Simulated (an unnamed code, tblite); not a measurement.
Removing and adding an electron: fac-[Mn(CN)3(NH3)3]+ (C3H9MnN6⁺). The state is a quartet with charge 1. Geometry: PBE-D4/def2-SVP. The unnamed code, gas phase; energy differences of separate SCF runs; the oxidised species was run as a triplet alone; the reduced species was run as a quintet alone.

```xyz
19

Mn   -0.077    0.377    0.056
C    -1.812    1.112    0.362
N    -2.940    1.418    0.542
N     1.891   -0.381   -0.291
H     2.026   -1.397   -0.404
H     2.503   -0.083    0.487
H     2.283    0.069   -1.135
C     0.627    1.447    1.472
N     1.141    1.978    2.395
N    -0.907   -0.766   -1.546
H    -0.578   -1.732   -1.697
H    -0.742   -0.255   -2.430
H    -1.935   -0.811   -1.445
C     0.296    1.780   -1.184
N     0.582    2.537   -2.046
N    -0.515   -1.142    1.494
H    -0.015   -0.931    2.373
H    -0.311   -2.126    1.262
H    -1.519   -1.094    1.733
```

The xTB rows come from tblite.

```json
{"level": "GFN1-xTB", "−HOMO (eV)": "–", "vertical IE (eV)": "19.24", "−LUMO (eV)": "–", "vertical EA (eV)": "10.37", "HOMO–LUMO gap (eV)": "–", "IE − EA (eV)": "8.87", "remarks": "–"}
{"level": "r2SCAN-D4/def2-TZVP", "−HOMO (eV)": "12.32", "vertical IE (eV)": "–", "−LUMO (eV)": "8.48", "vertical EA (eV)": "5.99", "HOMO–LUMO gap (eV)": "3.84", "IE − EA (eV)": "–", "remarks": "lower spin may lie lower (quintet)"}
```

Q: Estimate the rows for GFN2-xTB, PBE0-D4/def2-TZVP.

A: 
```tsv
level	−HOMO (eV)	vertical IE (eV)	−LUMO (eV)	vertical EA (eV)	HOMO–LUMO gap (eV)	IE − EA (eV)	remarks
GFN2-xTB	–	17.88	–	8.73	–	9.14	–
PBE0-D4/def2-TZVP	13.35	–	7.88	6.51	5.48	–	spin-contaminated (⟨S²⟩ 3.88) (+1 quartet)
```

Relaxing the reduced species (PBE-D4/def2-SVP) changes its energy by -1.11 eV at PBE0-D4/def2-TZVP, so the adiabatic electron affinity to this nearest minimum is 7.62 eV.  Run but left out: PBE-D4/def2-TZVP, r2SCAN-D4/def2-TZVP, PBE0-D4/def2-TZVP (charge +2 triplet: ⟨S²⟩ 2.98 to 3.11, where a pure state has 2.00); PBE-D4/def2-TZVP (neutral quintet: an occupied level 0.13 eV above an empty one). At PBE0-D4/def2-TZVP the highest occupied level of the quartet has β spin (-13.12 eV), and emptying it gives a quintet, which wasn't run; the ionisation energy to the triplet shown is then probably not the lowest one. At PBE0-D4/def2-TZVP the lowest empty level of the quartet has β spin (-8.37 eV), and filling it gives a triplet, which wasn't run; the affinity to the quintet shown is then probably not the largest one. HOMO and LUMO are the levels of the spin that leaves or enters (xTB has no such levels and no spin-polarisation term). Other spin states of the ions may lie lower, which would lower the ionisation energy or raise the affinity. Raw xTB energy differences between charge states are shifted by several eV; the methods need an empirical correction for them.

Wall-clock times with 19 atoms in the input: PBE0-D4/def2-TZVP single point in the unnamed code (3 runs), 21 to 49 s each on 4 threads; r2SCAN-D4/def2-TZVP single point in the unnamed code (2 runs), 14 to 36 s each on 4 threads. They ran on Intel Xeon 6975P-C. The times give a sense of scale, and aren't a controlled comparison. The hosts were shared, so the times are rough. The unnamed code was a development build.
